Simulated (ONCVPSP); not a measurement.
## LDA (Perdew-Wang 92) ONCV dataset for praseodymium, scalar-relativistic all-electron reference.

The input file (ONCVPSP 4.0.1):

```
# ATOM AND REFERENCE CONFIGURATION
# atsym  z   nc   nv     iexc    psfile
  Pr 59.00    8    5  -001012      upf
#
#   n    l    f
    1    0    2.00
    2    0    2.00
    2    1    6.00
    3    0    2.00
    3    1    6.00
    3    2   10.00
    4    0    2.00
    4    1    6.00
    4    2   10.00
    4    3    3.00
    5    0    2.00
    5    1    6.00
    6    0    2.00
#
# PSEUDOPOTENTIAL AND OPTIMIZATION
# lmax
    3
#
#   l,   rc,      ep,       ncon, nbas, qcut
    0    2.60    0.00    4    8    3.50
    1    1.90    0.00    4    7    4.90
    2    0.75    0.00    3    6   14.10
    3    1.25    0.00    3    8   13.10
#
# LOCAL POTENTIAL
# lloc, lpopt,  rc(5),   dvloc0
    4    5    0.50    0.00
#
# VANDERBILT-KLEINMAN-BYLANDER PROJECTORs
# l, nproj, debl
    0    2    3.20
    1    2    2.70
    2    2    2.00
    3    2    0.40
#
# MODEL CORE CHARGE
# icmod, fcfact, rcfact
    4    0.60    0.00
#
# LOG DERIVATIVE ANALYSIS
# epsh1, epsh2, depsh
   -6.00    5.00    0.04
#
# OUTPUT GRID
# rlmax, drl
    6.00    0.01
#
# TEST CONFIGURATIONS
# ncnf
    4
# nvcnf
#   n    l    f
    5
    4    2   10.00
    4    3    3.00
    5    0    2.00
    5    1    6.00
    6    0    1.00
#
    5
    4    2   10.00
    4    3    3.00
    5    0    2.00
    5    1    6.00
    6    0    0.00
#
    5
    4    2   10.00
    4    3    2.00
    5    0    2.00
    5    1    6.00
    6    0    0.00
#
    5
    4    2   10.00
    4    3    1.00
    5    0    2.00
    5    1    6.00
    6    0    0.00
#
```

Command:

```bash
oncvpsp.x < Pr.dat > Pr.out
```

Resulting log (shortened: citation, most of the input echo, consistency checks and plot data are left out):

```
ONCVPSP  (Optimized Norm-Conservinng Vanderbilt PSeudopotential)
scalar-relativistic version 4.0.1

#   n    l    f        energy (Ha)
    1    0    2.00    -1.5352103E+03
    2    0    2.00    -2.4701536E+02
    2    1    6.00    -2.2112810E+02
    3    0    2.00    -5.3271923E+01
    3    1    6.00    -4.5072327E+01
    3    2   10.00    -3.3532206E+01
    4    0    2.00    -1.0572412E+01
    4    1    6.00    -7.8915050E+00
    4    2   10.00    -4.0571304E+00
    4    3    3.00    -5.2669512E-02
    5    0    2.00    -1.4382105E+00
    5    1    6.00    -7.9153853E-01
    6    0    2.00    -1.3195483E-01

Reference configufation results
  iterations    31
  all-electron total energy (Ha)   -9.23060527D+03

Begin loop to  construct optimized pseudo wave functions
and semi-local pseudopoentials for all angular momenta

Calculating optimized projector #   1

 for l=   0

    Fraction of norm inside rc  0.969453
    Optimizing pswf for qcut=   3.50 a_B^-1,  ecut=   6.11 Ha
    Residual kinetic energy error=  1.33D-04 Ha

    Energy error per electron        Cutoff
         Ha          eV             Ha
         0.01000     0.27211        2.14
         0.00100     0.02721        3.00
         0.00010     0.00272        7.89
         0.00001     0.00027       25.41

Calculating optimized projector #   2

 for l=   0

    Fraction of norm inside rc  0.083288
    Optimizing pswf for qcut=   3.50 a_B^-1,  ecut=   6.11 Ha
    Residual kinetic energy error=  2.31D-04 Ha

    Energy error per electron        Cutoff
         Ha          eV             Ha
         0.01000     0.27211        1.75
         0.00100     0.02721        3.32
         0.00010     0.00272        8.64
         0.00001     0.00027       30.21

   Wellstate for l =  1  n =  7
     eigenvalue =   1.9085
     asymptotic potential =   2.4085
     half-point radius =  3.7757

Calculating optimized projector #   1

 for l=   1

    Fraction of norm inside rc  0.634969
    Optimizing pswf for qcut=   4.90 a_B^-1,  ecut=  12.02 Ha
    Residual kinetic energy error=  1.09D-03 Ha

    Energy error per electron        Cutoff
         Ha          eV             Ha
         0.01000     0.27211        7.29
         0.00100     0.02721       12.24
         0.00010     0.00272       36.23
         0.00001     0.00027       43.56

Calculating optimized projector #   2

 for l=   1

    Fraction of norm inside rc  0.094399
    Optimizing pswf for qcut=   4.90 a_B^-1,  ecut=  12.02 Ha
    Residual kinetic energy error=  2.68D-03 Ha

    Energy error per electron        Cutoff
         Ha          eV             Ha
         0.01000     0.27211        9.10
         0.00100     0.02721       14.55
         0.00010     0.00272       40.52
         0.00001     0.00027       50.49

WARNING wellstate: negative energy specified for n= 5 l=  2
WARNING scattering state with energy  0.25000000
WARNING will be used for the first projector

   Wellstate for l =  2  n =  5
     eigenvalue =   0.2500
     asymptotic potential =   0.7500
     half-point radius =  2.4825

Calculating optimized projector #   1

 for l=   2

    Fraction of norm inside rc  0.579082
    Optimizing pswf for qcut=  14.11 a_B^-1,  ecut=  99.60 Ha
    Residual kinetic energy error=  5.66D-05 Ha

    Energy error per electron        Cutoff
         Ha          eV             Ha
         0.01000     0.27211       68.96
         0.00100     0.02721       83.98
         0.00010     0.00272       96.45
         0.00001     0.00027      149.86

Calculating optimized projector #   2

 for l=   2

    Fraction of norm inside rc  0.048907
    Optimizing pswf for qcut=  14.11 a_B^-1,  ecut=  99.60 Ha
    Residual kinetic energy error=  4.04D-05 Ha

    Energy error per electron        Cutoff
         Ha          eV             Ha
         0.01000     0.27211       57.66
         0.00100     0.02721       76.33
         0.00010     0.00272       93.11
         0.00001     0.00027      128.82

   Wellstate for l =  3  n =  5
     eigenvalue =   0.3473
     asymptotic potential =   0.8473
     half-point radius =  7.4655

Calculating optimized projector #   1

 for l=   3

    Fraction of norm inside rc  0.656559
    Optimizing pswf for qcut=  13.10 a_B^-1,  ecut=  85.81 Ha
    Residual kinetic energy error=  9.33D-05 Ha

    Energy error per electron        Cutoff
         Ha          eV             Ha
         0.01000     0.27211       62.11
         0.00100     0.02721       71.74
         0.00010     0.00272       83.95

Calculating optimized projector #   2

 for l=   3

    Fraction of norm inside rc  0.039904
    Optimizing pswf for qcut=  13.10 a_B^-1,  ecut=  85.81 Ha
    Residual kinetic energy error=  8.40D-07 Ha

    Energy error per electron        Cutoff
         Ha          eV             Ha
         0.01000     0.27211       49.07
         0.00100     0.02721       61.93
         0.00010     0.00272       71.70
         0.00001     0.00027       78.96

Construct Vanderbilt / Kleinmman-Bylander projectors

B matrix Hermiticity error, ll=   0
   1   2    8.7084E-05

  Orthonormal projector coefficients  3.2613E+01  9.7561E-01

B matrix Hermiticity error, ll=   1
   1   2   -2.7204E-04

  Orthonormal projector coefficients  1.8655E+01  1.4405E+00

B matrix Hermiticity error, ll=   2
   1   2    1.1640E-03

  Orthonormal projector coefficients  2.3762E+01  2.9537E+00

B matrix Hermiticity error, ll=   3
   1   2    4.0299E-05

  Orthonormal projector coefficients -1.5974E+01 -7.4189E+00

Model core correction analysis
  based on d2Exc/dn_idn_j

d2excae - all-electron derivatives

   -2.900680D-02   -1.832375D-02   -7.237672D-03   -4.677223D-03
   -5.991601D-04
   -1.832382D-02   -1.590239D-02   -1.308919D-02   -1.071976D-02
   -2.270691D-03
   -7.237602D-03   -1.308892D-02   -2.297735D-02   -2.039486D-02
   -1.870338D-03
   -4.677199D-03   -1.071951D-02   -2.039485D-02   -2.056694D-02
   -3.314930D-03
   -5.991637D-04   -2.270039D-03   -1.870259D-03   -3.314441D-03
   -2.280159D-02

d2excps - pseudofunction derivatives with no core correction

   -4.633149D-02   -2.728958D-02   -1.601031D-02   -5.887668D-03
   -1.328407D-03
   -2.728991D-02   -2.260502D-02   -1.746121D-02   -1.245714D-02
   -2.569854D-03
   -1.601052D-02   -1.746114D-02   -1.987165D-02   -1.836585D-02
   -1.765955D-03
   -5.887685D-03   -1.245690D-02   -1.836560D-02   -2.143060D-02
   -3.157937D-03
   -1.328438D-03   -2.569210D-03   -1.765864D-03   -3.157444D-03
   -2.279817D-02

rms 2nd derivative error    5.392249E-03

rmatch, rhocmatch    0.5556   61.6689

Coarse scan for minimum error
  matrix elements: rms 2nd-derivative errors (mHa)
  column index : amplitude prefactor to rhocmatch
  row index : scale prefactor to rmatch

         1.500  2.000  2.500  3.000  3.500  4.000  4.500  5.000  5.500  6.000

  1.0    4.973  4.874  4.786  4.706  4.632  4.563  4.500  4.440  4.383  4.330
  1.1    4.792  4.651  4.525  4.411  4.307  4.211  4.122  4.039  3.961  3.888
  1.2    4.571  4.380  4.210  4.058  3.920  3.794  3.678  3.571  3.472  3.379
  1.3    4.312  4.065  3.848  3.656  3.484  3.329  3.188  3.060  2.944  2.837
  1.4    4.020  3.714  3.450  3.220  3.018  2.841  2.684  2.547  2.426  2.321
  1.5    3.702  3.338  3.032  2.774  2.556  2.373  2.222  2.099  2.002  1.929
  1.6    3.368  2.954  2.620  2.352  2.144  1.989  1.882  1.816  1.787  1.787
  1.7    3.030  2.583  2.246  2.007  1.854  1.777  1.763  1.796  1.863  1.953
  1.8    2.705  2.254  1.958  1.801  1.759  1.804  1.904  2.036  2.185  2.340
  1.9    2.415  2.005  1.810  1.790  1.887  2.049  2.241  2.441  2.641  2.834

Nelder-Mead iteration
 converged in  10 steps
amplitude prefactor, scale prefactor
    3.8044    1.7565

Optimized Teter model core charge

d2excps - pseudofunction derivatives with core correction

   -2.752318D-02   -1.789541D-02   -1.084161D-02   -4.706831D-03
   -8.501430D-04
   -1.789543D-02   -1.667076D-02   -1.438172D-02   -1.145516D-02
   -2.304113D-03
   -1.084160D-02   -1.438160D-02   -1.767949D-02   -1.766271D-02
   -1.576423D-03
   -4.706798D-03   -1.145489D-02   -1.766245D-02   -2.107669D-02
   -3.105746D-03
   -8.501476D-04   -2.303461D-03   -1.576323D-03   -3.105253D-03
   -2.278117D-02

rms 2nd derivative error    1.757355E-03

Pseudoatom total energy -234.852621

Diagnostic tests using Vanderbilt-Kleinman-Bylander pseudopotentials
  1 or more projectors used as specified by nproj input data

   l    rcore       rmatch      e in        delta e   norm test  slope test

   0   2.6004785   2.6794347  -1.4382105   0.0000008   1.0001331   1.0001257
   0   2.6004785   2.6794347  -0.1319548   0.0000007   1.0000155   1.0000124

   1   1.9052777   1.9631260  -0.7915385  -0.0000048   1.0000701   1.0000842
   1   1.9052777   1.9631260   1.9084615   0.0000268   1.0003537   1.0003537

   2   0.7538263   0.7767141  -4.0571304  -0.0000305   1.0003838   1.0004821
   2   0.7538263   0.7767141   0.2500000   0.0002316   1.0009181   1.0009181

   3   1.2534287   1.2914855  -0.0526695  -0.0000591   1.0001626   0.9999521
   3   1.2534287   1.2914855   0.3473305  -0.0000506   1.0003091   1.0003091

 Testing for bound ghosts
   n   l    E NL Schr. Eq   E Basis Diag.   E Cutoff

       0                      -39.647940     39.19  WARNING - GHOST(-)
       0                       -3.703134     39.19  WARNING - GHOST(-)
   1   0       -1.438210       -1.438156     39.19
   2   0       -0.131954       -0.117361     39.19

       1                      -23.183484     61.19  WARNING - GHOST(-)
   2   1       -0.791543       -0.791291     61.19

   3   2       -4.057161       -4.053739    323.40

   4   3       -0.052729       -0.040980    247.20

 Testing for highly-localized positive-energy ghosts
       l    <radius>/rc     E Basis Diag.   E Cutoff

Test configuration 0

   n   l     f        eae           eps        diff
   1   0  2.0000-1535.21030402
   2   0  2.0000 -247.01536179
   2   1  6.0000 -221.12810090
   3   0  2.0000  -53.27192333
   3   1  6.0000  -45.07232702
   3   2 10.0000  -33.53220648
   4   0  2.0000  -10.57241240
   4   1  6.0000   -7.89150500
   4   2 10.0000   -4.05713038   -4.05716087   -3.05D-05
   4   3  3.0000   -0.05266951   -0.05272862   -5.91D-05
   5   0  2.0000   -1.43821052   -1.43820975    7.78D-07
   5   1  6.0000   -0.79153853   -0.79154333   -4.80D-06
   6   0  2.0000   -0.13195483   -0.13195416    6.74D-07

    Total energies and differences
      AE_ref= -9.23060527D+03  AE_tst= -9.23060527D+03  dif=  0.00D+00
      PS_ref= -2.34852621D+02  PS_tst= -2.34852621D+02  dif= -9.66D-13
      PSP excitation error=  9.66D-13

Test configuration 1

   n   l     f        eae           eps        diff
   1   0  2.0000-1535.42708737
   2   0  2.0000 -247.23105608
   2   1  6.0000 -221.34394281
   3   0  2.0000  -53.48614099
   3   1  6.0000  -45.28657699
   3   2 10.0000  -33.74659816
   4   0  2.0000  -10.78717038
   4   1  6.0000   -8.10647092
   4   2 10.0000   -4.27246461   -4.27413260   -1.67D-03
   4   3  3.0000   -0.26807885   -0.26898028   -9.01D-04
   5   0  2.0000   -1.65643752   -1.65612961    3.08D-04
   5   1  6.0000   -1.00901646   -1.00890730    1.09D-04
   6   0  1.0000   -0.30609210   -0.30604039    5.17D-05

    Total energies and differences
      AE_ref= -9.23060527D+03  AE_tst= -9.23038767D+03  dif=  2.18D-01
      PS_ref= -2.34852621D+02  PS_tst= -2.34635372D+02  dif=  2.17D-01
      PSP excitation error=  3.50D-04

Test configuration 2

psatom: WARNING lschvkbb convergence error n,l,iter=   4   3   4
ea(ii),et,emin,emax -5.799687E-02 -6.379656E-02 -6.379656E-02 -6.379656E-02
run_config: WARNING for fully non-local PS atom, stg. 1
 WARNING no output for configuration 3

Test configuration 3

psatom: WARNING lschvkbb convergence error n,l,iter=   4   3   3
ea(ii),et,emin,emax -5.272862E-02 -5.800148E-02 -5.800148E-02 -5.800148E-02
run_config: WARNING for fully non-local PS atom, stg. 1
 WARNING no output for configuration 4

Test configuration 4

psatom: WARNING lschvkbb convergence error n,l,iter=   4   3   3
ea(ii),et,emin,emax -5.272862E-02 -5.800148E-02 -5.800148E-02 -5.800148E-02
run_config: WARNING for fully non-local PS atom, stg. 1
 WARNING no output for configuration 5
```

Note: ghosts flagged at negative energy: s at -1078.9 eV, s at -100.8 eV, p at -630.9 eV; no localised positive-energy state flagged. A true bound ghost makes a file unfit for plane-wave use.

The run took about 5.5 s on one core of a shared server CPU.
